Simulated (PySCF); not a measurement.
Isomers of C8H9F.

All values: PBE0/def2-SVPD (PySCF) at GFN2-xTB geometries, gas phase, one conformer each. Core orbitals are frozen in the response; Δα² is half the sum of the squared differences of the principal polarisabilities.

(1) Rank by dipole moment, lowest first.
A. `[CH2:1]=[C:2]1[CH:3]=[C:4]([F:5])/[C:6]1=[CH:7]\[CH2:8][CH3:9]` with C6–C7–C8–C9 117°
B. `Cc1cc(C)cc(F)c1` (5-fluoro-m-xylene)
C. `[CH3:1][C:2]1=[C:3]([F:4])[CH:5]=[CH:6][CH:7]=[CH:8][CH2:9]1` with C2–C3–C5–C6 32°, C5–C6–C7–C8 -34°, C7–C8–C9–C2 72°, C1–C2–C9–C8 112°

(2) Rank by polarisability anisotropy Δα, highest first.
A. 5-fluoro-m-xylene, `CC1=CC(C)=CC(F)=C1`
B. `[CH2:1]=[C:2]1[CH:3]=[C:4]([F:5])/[C:6]1=[CH:7]\[CH2:8][CH3:9]` with C6–C7–C8–C9 117°
C. `[F:1][CH2:2][C:3]1=[CH:4][CH:5]=[CH:6][C:7]12[CH2:8][CH2:9]2` with F1–C2–C3–C4 116°
D. `[CH3:1][C:2]1=[C:3]([F:4])[CH:5]=[CH:6][CH:7]=[CH:8][CH2:9]1` with C2–C3–C5–C6 32°, C5–C6–C7–C8 -34°, C7–C8–C9–C2 72°, C1–C2–C9–C8 112°
E. `[CH2:1]=[CH:2][C@@H:3]1[CH:4]=[CH:5][C@@H:6]2[CH2:7][C@:8]12[F:9]` with C1–C2–C3–C4 -119°

(3) Rank by mean static polarisability, lowest first.
A. `CC1=CC(C)=CC(F)=C1` (5-fluoro-m-xylene)
B. `[F:1][CH2:2][C:3]1=[CH:4][CH:5]=[CH:6][C:7]12[CH2:8][CH2:9]2` with F1–C2–C3–C4 116°
C. `[CH2:1]=[CH:2][C@@H:3]1[CH:4]=[CH:5][C@@H:6]2[CH2:7][C@:8]12[F:9]` with C1–C2–C3–C4 -119°
D. `[CH2:1]=[C:2]1[CH:3]=[C:4]([F:5])/[C:6]1=[CH:7]\[CH2:8][CH3:9]` with C6–C7–C8–C9 117°

Answers

(1) A (0.65 D), C (1.75 D), B (2.04 D).

(2) B (9.05 Å³), A (7.60 Å³), D (6.45 Å³), E (5.67 Å³), C (5.42 Å³).

(3) C (13.12 Å³), B (13.35 Å³), A (13.74 Å³), D (14.92 Å³).

All values together:

```json
{"SMILES": "C=C1C=C(F)/C1=C\\CC", "μ (D)": "0.65", "HOMO (eV)": "-6.66", "LUMO (eV)": "-0.90", "α (Å³)": "14.92", "Δα (Å³)": "9.05"}
{"SMILES": "Cc1cc(C)cc(F)c1", "μ (D)": "2.04", "HOMO (eV)": "-7.03", "LUMO (eV)": "-0.34", "α (Å³)": "13.74", "Δα (Å³)": "7.60"}
{"SMILES": "CC1=C(F)C=CC=CC1", "μ (D)": "1.75", "HOMO (eV)": "-6.47", "LUMO (eV)": "-1.15", "α (Å³)": "13.83", "Δα (Å³)": "6.45"}
{"SMILES": "FCC1=CC=CC12CC2", "μ (D)": "1.61", "HOMO (eV)": "-6.39", "LUMO (eV)": "-0.94", "α (Å³)": "13.35", "Δα (Å³)": "5.42"}
{"SMILES": "C=C[C@@H]1C=C[C@@H]2C[C@]12F", "μ (D)": "1.63", "HOMO (eV)": "-7.01", "LUMO (eV)": "-0.24", "α (Å³)": "13.12", "Δα (Å³)": "5.67"}
```

Conformers: `[CH2:1]=[C:2]1[CH:3]=[C:4]([F:5])/[C:6]1=[CH:7]\[CH2:8][CH3:9]` with C6–C7–C8–C9 117°; `[CH3:1][C:2]1=[C:3]([F:4])[CH:5]=[CH:6][CH:7]=[CH:8][CH2:9]1` with C2–C3–C5–C6 32°, C5–C6–C7–C8 -34°, C7–C8–C9–C2 72°, C1–C2–C9–C8 112°; `[F:1][CH2:2][C:3]1=[CH:4][CH:5]=[CH:6][C:7]12[CH2:8][CH2:9]2` with F1–C2–C3–C4 116°; `[CH2:1]=[CH:2][C@@H:3]1[CH:4]=[CH:5][C@@H:6]2[CH2:7][C@:8]12[F:9]` with C1–C2–C3–C4 -119°.

Time and hardware: 5 timed runs behind this (TDDFT PBE0/def2-SVPD; inputs of 18 atoms) took 41 to 85 s of wall time each (median 54 s), on one thread of various Arm Neoverse processors. The hosts were shared with other jobs.
